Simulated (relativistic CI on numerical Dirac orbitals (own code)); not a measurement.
## Forbidden lines of Rf44+

Method of calculation: Dirac-Coulomb-Breit CI, orbitals from a KLI potential per configuration, QED by a radiative potential, unscaled Slater integrals (own radial code, finite nucleus).

CI space (outside the closed core [Ar] 3d10 4s2): 4p⁶4d¹⁰4f¹⁴, 4p⁶4d¹⁰4f¹³5s, 4p⁶4d¹⁰4f¹²5s², 4p⁶4d¹⁰4f¹³5p, 4p⁶4d¹⁰4f¹²5s5p, 4p⁶4d¹⁰4f¹³5d, 4p⁶4d⁹4f¹⁴5s, 4p⁶4d¹⁰4f¹²5p², 4p⁶4d¹⁰4f¹²5s5d, 4p⁶4d⁹4f¹³5s², 4p⁶4d¹⁰4f¹³5f, 4p⁶4d¹⁰4f¹²5p5d, 4p⁶4d⁹4f¹³5s5p, 4p⁶4d⁹4f¹⁴5p, 4p⁶4d¹⁰4f¹³6s, 4p⁶4d¹⁰4f¹³5g, 4p⁶4d¹⁰4f¹²5d², 4p⁶4d⁹4f¹³5p², 4p⁶4d⁹4f¹³5s5d, 4p⁶4d⁸4f¹⁴5s², 4p⁶4d¹⁰4f¹³6p, 4p⁶4d⁹4f¹⁴5d, 4p⁵4d¹⁰4f¹³5s², 4p⁶4d¹⁰4f¹³6d, 4p⁶4d⁹4f¹³5p5d, 4p⁵4d¹⁰4f¹⁴5s, 4p⁶4d⁸4f¹⁴5s5p, 4p⁵4d¹⁰4f¹³5s5p, 4p⁶4d¹⁰4f¹³6f, 4p⁶4d⁹4f¹⁴5f, 4p⁶4d¹⁰4f¹³7s, 4p⁶4d⁹4f¹³5d², 4p⁶4d⁸4f¹⁴5p², 4p⁶4d⁸4f¹⁴5s5d, 4p⁶4d¹⁰4f¹³7p, 4p⁵4d¹⁰4f¹⁴5p. Levels of other configurations are missing.

| λ vac (Å) | Lower | Upper | Type | A (s⁻¹) | gf | Branching (%) |
| --- | --- | --- | --- | --- | --- | --- |
| 17.961 | 4p⁶4d¹⁰4f¹⁴ ¹S0 [1] | 4p⁶4d¹⁰4f¹²5s² ¹D2 [29] | E2 | 9.29e+04 | 2.25e-08 | 7.0 |
| 20.068 | 4p⁶4d¹⁰4f¹³5s ³F°2 [4] | 4p⁶4d¹⁰4f¹²5s5p ³P°0 [214] | E2 | 1.95e+08 | 1.18e-05 | 2.7 |
| 20.926 | 4p⁶4d¹⁰4f¹³5s ³F°4 [2] | 4p⁶4d¹⁰4f¹²5s5p ³P°2 [129] | E2 | 2.62e+08 | 8.60e-05 | 5.5 |
| 21.130 | 4p⁶4d¹⁰4f¹³5s ³F°4 [2] | 4p⁶4d¹⁰4f¹²5s5p ³H°6 [125] | E2 | 3.41e+07 | 2.97e-05 | 4.6 |
| 21.155 | 4p⁶4d¹⁰4f¹³5s ¹F°3 [3] | 4p⁶4d¹⁰4f¹²5s5p ³F°2 [127] | E2 | 2.11e+08 | 7.09e-05 | 2.9 |
| 21.166 | 4p⁶4d¹⁰4f¹³5s ³F°4 [2] | 4p⁶4d¹⁰4f¹²5s5p ³F°4 [122] | E2 | 1.88e+08 | 1.14e-04 | 5.3 |
| 21.206 | 4p⁶4d¹⁰4f¹³5s ³F°4 [2] | 4p⁶4d¹⁰4f¹²5s5p ³G°4 [121] | E2 | 8.14e+07 | 4.94e-05 | 2.7 |
| 21.245 | 4p⁶4d¹⁰4f¹³5s ¹F°3 [3] | 4p⁶4d¹⁰4f¹²5s5p ³G°4 [121] | E2 | 4.22e+08 | 2.57e-04 | 13.9 |
| 27.256 | 4p⁶4d¹⁰4f¹³5s ³F°2 [4] | 4p⁶4d¹⁰4f¹²5s5p ³P°0 [99] | E2 | 9.63e+07 | 1.07e-05 | 10.0 |
| 30.697 | 4p⁶4d¹⁰4f¹³5s ³F°2 [4] | 4p⁶4d¹⁰4f¹²5s5p ³P°0 [47] | E2 | 8.62e+05 | 1.22e-07 | 3.3 |
| 46.853 | 4p⁶4d¹⁰4f¹³5p ³D3 [6] | 4p⁶4d¹⁰4f¹²5s² ³P1 [27] | E2 | 1.75e+04 | 1.73e-08 | n/a |
| 47.475 | 4p⁶4d¹⁰4f¹³5p ³G4 [7] | 4p⁶4d¹⁰4f¹²5s² ¹I6 [26] | E2 | 1.58e+04 | 6.96e-08 | n/a |
| 49.552 | 4p⁶4d¹⁰4f¹³5p ³G4 [7] | 4p⁶4d¹⁰4f¹²5s² ³H5 [22] | E2 | 8.72e+03 | 3.53e-08 | 4.2 |
| 71.547 | 4p⁶4d¹⁰4f¹²5s5p ⁵G°6 [31] | 4p⁶4d¹⁰4f¹²5s5p ⁵I°8 [117] | E2 | 5.44e+06 | 7.09e-05 | 17.8 |
| 71.578 | 4p⁶4d¹⁰4f¹²5s5p ³K°6 [65] | 4p⁶4d¹⁰4f¹²5s5p ³K°8 [160] | E2 | 2.76e+06 | 3.61e-05 | 9.1 |
| 71.994 | 4p⁶4d¹⁰4f¹²5s5p ³D°1 [44] | 4p⁶4d¹⁰4f¹²5s5p ³P°0 [133] | M1 | 2.19e+07 | 1.71e-05 | 4.2 |
| 74.398 | 4p⁶4d¹⁰4f¹²5s5p ³K°7 [77] | 4p⁶4d¹⁰4f¹²5s5p ³K°8 [160] | E2 | 2.06e+06 | 2.91e-05 | 6.8 |
| 74.398 | 4p⁶4d¹⁰4f¹²5s5p ³K°7 [77] | 4p⁶4d¹⁰4f¹²5s5p ³K°8 [160] | M1 | 2.14e+07 | 3.02e-04 | 70.4 |
| 74.434 | 4p⁶4d¹⁰4f¹²5s5p ³H°6 [78] | 4p⁶4d¹⁰4f¹²5s5p ³K°8 [160] | E2 | 3.36e+06 | 4.75e-05 | 11.1 |
| 74.448 | 4p⁶4d¹⁰4f¹²5s5p ³I°7 [35] | 4p⁶4d¹⁰4f¹²5s5p ⁵I°8 [117] | E2 | 2.13e+06 | 3.01e-05 | 7.0 |
| 74.448 | 4p⁶4d¹⁰4f¹²5s5p ³I°7 [35] | 4p⁶4d¹⁰4f¹²5s5p ⁵I°8 [117] | M1 | 2.13e+07 | 3.00e-04 | 69.6 |
| 74.674 | 4p⁶4d¹⁰4f¹²5s5p ³H°6 [36] | 4p⁶4d¹⁰4f¹²5s5p ⁵I°8 [117] | E2 | 1.65e+06 | 2.34e-05 | 5.4 |
| 357.56 | 4p⁶4d¹⁰4f¹²5s² ³H6 [18] | 4p⁶4d¹⁰4f¹²5s² ¹I6 [26] | M1 | 4.22e+04 | 1.05e-05 | n/a |
| 370.73 | 4p⁶4d¹⁰4f¹²5s² ³P1 [27] | 4p⁶4d¹⁰4f¹²5s² ¹S0 [30] | M1 | 4.26e+05 | 8.77e-06 | n/a |
| 427.70 | 4p⁶4d¹⁰4f¹²5s² ³F3 [24] | 4p⁶4d¹⁰4f¹²5s² ¹D2 [29] | M1 | 1.84e+05 | 2.52e-05 | 13.8 |
| 436.61 | 4p⁶4d¹⁰4f¹²5s² ¹D2 [20] | 4p⁶4d¹⁰4f¹²5s² ³P1 [27] | M1 | 7.33e+04 | 6.29e-06 | n/a |
| 487.20 | 4p⁶4d¹⁰4f¹³5s ³F°4 [2] | 4p⁶4d¹⁰4f¹³5s ³F°3 [5] | M1 | 1.18e+05 | 2.94e-05 | n/a |
| 522.59 | 4p⁶4d¹⁰4f¹²5s² ³H6 [18] | 4p⁶4d¹⁰4f¹²5s² ³H5 [22] | M1 | 1.72e+05 | 7.76e-05 | 82.7 |
| 528.79 | 4p⁶4d¹⁰4f¹³5s ¹F°3 [3] | 4p⁶4d¹⁰4f¹³5s ³F°2 [4] | M1 | 1.13e+05 | 2.38e-05 | 100.0 |
| 547.29 | 4p⁶4d¹⁰4f¹²5s² ³P2 [25] | 4p⁶4d¹⁰4f¹²5s² ¹D2 [29] | M1 | 7.76e+04 | 1.74e-05 | 5.8 |

Terms are leading LS components. Brackets give the number of a level in order of energy, since labels repeat. The list gives strong lines, with weight on those to low levels, among the lowest 400 of 4998 levels, so that lines to higher ones, which can be the strongest, are missing. Levels whose partners in the same complex of configurations lie outside the list can be far off, and so can their lines. Rates are taken at the computed energies, electric ones in the length gauge.

At this charge energies of transitions that change n are usually good to better than 1 %, and those within a shell (Δn = 0) to a few per cent.

(1) From the table, what is the radiative lifetime of 4p⁶4d¹⁰4f¹²5s5p ⁵I°8?

Answers

(1) The listed rates from this level add up to about 3.05e+07 s⁻¹, 100 % of its decay; with all channels τ = 3.27e-08 s.

LS names give the leading component of a level, which can be under half, so a name can repeat, a term be missing and a line seem to break the LS rules.

Cost: the calculation behind this took 6.8 s on one thread (processor not recorded).
